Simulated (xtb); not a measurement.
C₄F₅, charge +1, singlet, from a rough starting geometry (a state made from the parent by changing its charge); GFN2-xTB (xtb).

Here is a job for xtb.
```
$ xtb mol.xyz --gfn 2 --chrg 1 --opt vtight --json

# file mol.xyz
9

F      3.11455832    -0.18922417     0.69701063
C      2.20204271    -0.22327192    -0.26269581
F      2.77956691    -0.40952733    -1.33289016
C      0.85051577    -0.01020686    -0.09034395
C     -0.34133306     0.05833323     0.06004619
C     -1.82761614     0.13609765     0.23092008
F     -2.18829490     0.47455750     1.40618990
F     -2.28785920     1.12158331    -0.60160423
F     -2.37423445    -0.99649937    -0.10478729
```

Output, abridged:

```
   ID    Z sym.   atoms
    1    9 F      1, 3, 7-9
    2    6 C      2, 4-6

           -------------------------------------------------
          |                Calculation Setup                |
           -------------------------------------------------

           -------------------------------------------------
          |                 G F N 2 - x T B                 |
           -------------------------------------------------

          ...................................................
          :                      SETUP                      :
          :.................................................:
          :  # basis functions                  36          :
          :  # atomic orbitals                  36          :
          :  # shells                           18          :
          :  # electrons                        50          :
          :  max. iterations                   250          :
          :  Hamiltonian                  GFN2-xTB          :
          :  restarted?                      false          :
          :  GBSA solvation                  false          :
          :  PC potential                    false          :
          :  electronic temp.          300.0000000     K    :
          :  accuracy                    1.0000000          :
          :  -> integral cutoff          0.2500000E+02      :
          :  -> integral neglect         0.1000000E-07      :
          :  -> SCF convergence          0.1000000E-05 Eh   :
          :  -> wf. convergence          0.1000000E-03 e    :
          :  Broyden damping             0.4000000          :
          :  net charge                          1          :
          :  unpaired electrons                  0          :
          ...................................................

 iter      E             dE          RMSdq      gap      omega  full diag
   1    -31.7176188 -0.317176E+02  0.838E+00    3.87       0.0  T
   2    -31.7776027 -0.599839E-01  0.487E+00    1.79       1.0  T
   3    -31.7274414  0.501613E-01  0.295E+00    1.67       1.0  T
   4    -31.7619776 -0.345362E-01  0.186E+00    0.98       1.0  T
   5    -31.7949299 -0.329523E-01  0.263E-01    1.17       1.0  T
   6    -31.7951123 -0.182433E-03  0.856E-02    1.42       1.0  T
   7    -31.7951689 -0.565930E-04  0.339E-02    1.39       1.0  T
   8    -31.7951700 -0.113193E-05  0.128E-02    1.37       2.6  T
   9    -31.7951704 -0.403784E-06  0.353E-03    1.38       9.4  T
  10    -31.7951705 -0.344608E-07  0.133E-03    1.38      25.1  T
  11    -31.7951705 -0.649198E-08  0.544E-04    1.38      61.3  T
  12    -31.7951705 -0.364299E-09  0.107E-04    1.38     310.3  T

   *** convergence criteria satisfied after 12 iterations ***

         :::::::::::::::::::::::::::::::::::::::::::::::::::::
         ::                     SUMMARY                     ::
         :::::::::::::::::::::::::::::::::::::::::::::::::::::
         :: total energy             -31.552598673233 Eh    ::
         :: gradient norm              0.108403355879 Eh/a0 ::
         :: HOMO-LUMO gap              1.377364286700 eV    ::
         ::.................................................::
         :: SCC energy               -31.795170314875 Eh    ::
         :: -> isotropic ES            0.210334521949 Eh    ::
         :: -> anisotropic ES          0.009541961882 Eh    ::
         :: -> anisotropic XC         -0.023869612584 Eh    ::
         :: -> dispersion             -0.004482186363 Eh    ::
         :: repulsion energy           0.242571641642 Eh    ::
         :: add. restraining           0.000000000000 Eh    ::
         :: total charge               1.000000000000 e     ::
         :::::::::::::::::::::::::::::::::::::::::::::::::::::

      -----------------------------------------------------------
     |                   =====================                   |
     |                        A N C O P T                        |
[...]
 * total energy  :   -31.5619644 Eh     change       -0.4784954E-04 Eh
 * total energy  :   -31.5619825 Eh     change       -0.1815587E-04 Eh
 * total energy  :   -31.5619993 Eh     change       -0.1678395E-04 Eh
 * total energy  :   -31.5620078 Eh     change       -0.8464070E-05 Eh
 * total energy  :   -31.5620109 Eh     change       -0.3117808E-05 Eh
 * total energy  :   -31.5620122 Eh     change       -0.1354797E-05 Eh
 * total energy  :   -31.5620127 Eh     change       -0.4376048E-06 Eh
 * total energy  :   -31.5620130 Eh     change       -0.3662572E-06 Eh
 * total energy  :   -31.5620134 Eh     change       -0.3038076E-06 Eh
 * total energy  :   -31.5620136 Eh     change       -0.2610585E-06 Eh
 * total energy  :   -31.5620138 Eh     change       -0.1449234E-06 Eh
 * total energy  :   -31.5620138 Eh     change       -0.8303918E-07 Eh
   *** GEOMETRY OPTIMIZATION CONVERGED AFTER 18 ITERATIONS ***
         :: total energy             -31.562013841072 Eh    ::
[...]
        20        2.0000           -0.7411453             -20.1676
        21        2.0000           -0.7398527             -20.1324
        22        2.0000           -0.7294614             -19.8497
        23        2.0000           -0.7283492             -19.8194
        24        2.0000           -0.7274134             -19.7939
        25        2.0000           -0.7174530             -19.5229 (HOMO)
        26                         -0.6627672             -18.0348 (LUMO)
        27                         -0.5311921             -14.4545
        28                         -0.4692462             -12.7688
        29                         -0.2998403              -8.1591
        30                         -0.1178316              -3.2064
        31                         -0.0832330              -2.2649
        32                         -0.0625709              -1.7026
        33                         -0.0547861              -1.4908
        34                          0.0380217               1.0346
        35                          0.1032347               2.8092
        36                          0.9936735              27.0392
      -------------------------------------------------------------
                  HL-Gap            0.0546858 Eh            1.4881 eV
             Fermi-level           -0.6901101 Eh          -18.7789 eV

     #   Z          covCN         q      C6AA      α(0)
     1   9 F        0.793     0.067     8.811     3.506
     2   6 C        2.551     0.474    19.180     7.158
     3   9 F        0.793     0.067     8.812     3.507
     4   6 C        1.967     0.068    29.354     8.749
     5   6 C        1.971     0.139    27.676     8.496
     6   6 C        3.330     0.535    16.730     6.491
     7   9 F        0.792    -0.119    10.434     3.816
     8   9 F        0.793    -0.116    10.405     3.810
     9   9 F        0.794    -0.115    10.391     3.808

 Mol. C6AA /au·bohr⁶  :       1185.858146
 Mol. C8AA /au·bohr⁸  :      27575.648994
 Mol. α(0) /au        :         49.340881

Wiberg/Mayer (AO) data.
largest (>0.10) Wiberg bond orders for each atom

 ---------------------------------------------------------------------------
     #   Z sym  total        # sym  WBO       # sym  WBO       # sym  WBO
 ---------------------------------------------------------------------------
     1   9 F    1.508 --     2 C    1.255     3 F    0.125
     2   6 C    3.848 --     1 F    1.255     3 F    1.255     4 C    1.220
     3   9 F    1.507 --     2 C    1.255     1 F    0.125
     4   6 C    3.980 --     5 C    2.599     2 C    1.220
     5   6 C    3.910 --     4 C    2.599     6 C    0.937
     6   6 C    3.902 --     7 F    0.994     8 F    0.982     9 F    0.973
                             5 C    0.937
     7   9 F    1.160 --     6 C    0.994
     8   9 F    1.163 --     6 C    0.982
     9   9 F    1.165 --     6 C    0.973
 ---------------------------------------------------------------------------

Topologies differ in total number of bonds
Writing topology from bond orders to xtbtopo.mol

molecular dipole:
                 x           y           z       tot (Debye)
 q only:        2.395      -0.222      -0.256
   full:        2.627      -0.242      -0.281       6.742
molecular quadrupole (traceless):
                xx          xy          yy          xz          yz          zz
 q only:       13.253      -1.940      -7.036      -2.151       0.302      -6.217
  q+dip:       15.810      -2.195      -7.202      -2.687       0.078      -8.608
   full:       12.781      -1.708      -5.201      -2.225      -0.086      -7.580

optimized geometry written to: xtbopt.xyz

           -------------------------------------------------
          | TOTAL ENERGY              -31.562013841072 Eh   |
          | GRADIENT NORM               0.000052567197 Eh/α |
          | HOMO-LUMO GAP               1.488076530665 eV   |
           -------------------------------------------------

normal termination of xtb
```
